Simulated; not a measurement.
Rb+, 36 electrons, occupied as [Kr] (the NIST ground configuration).

All-electron calculation, scalar-relativistic Kohn-Sham, BLYP, spin-unpolarised, spherical densities, finite nucleus; Fermi nuclear charge, rms radius 4.2036 fm. Program: a radial shooting solver on a logarithmic mesh with Libxc functionals.

Energy parts (hartree):
| part | energy |
|---|---|
| total | -2981.48091 |
| kinetic | 3053.61161 |
| electron-nucleus | -7177.19298 |
| Hartree | 1243.11951 |
| exchange-correlation | -101.01904 |

Orbitals (lengths in bohr, moments of r in powers of bohr; <r^-3> diverges for s and p1/2):
| orbital | occ. | eigenvalue (hartree) | <1/r> | <r^-3> | <r^2> | <r^4> |
|---|---|---|---|---|---|---|
| 1s | 2 | -552.8038 | 37.88 | - | 0.002187 | 0.00001234 |
| 2s | 2 | -74.02434 | 8.432 | - | 0.03729 | 0.002400 |
| 2p | 6 | -65.65697 | 8.241 | 1645 | 0.02942 | 0.001731 |
| 3s | 2 | -11.15041 | 2.807 | - | 0.2997 | 0.1416 |
| 3p | 6 | -8.46787 | 2.654 | 249.4 | 0.3148 | 0.1659 |
| 3d | 10 | -4.02876 | 2.390 | 30.92 | 0.3385 | 0.2388 |
| 4s | 2 | -1.37755 | 0.9236 | - | 2.404 | 9.126 |
| 4p | 6 | -0.78921 | 0.7723 | 24.49 | 3.426 | 19.94 |

The highest occupied level is 4p at -21.476 eV. The electron density at the nucleus is 5.581e+04 e/bohr^3 (large components only). For comparison, the ionisation energy in NIST's Atomic Spectra Database is 27.290 eV (measured). In exact Kohn-Sham theory the highest level is minus the ionisation energy, but local and semilocal functionals leave it too shallow, through self-interaction and a potential that decays too fast; potentials with the right tail come closer. Summed over all electrons, <r^2> = 31.50 bohr^2, which gives a Langevin (diamagnetic) susceptibility term of -24.9 x 10^-6 cm^3/mol.

The calculation behind this took 0.13 s (wall time) on one thread (processor not recorded).
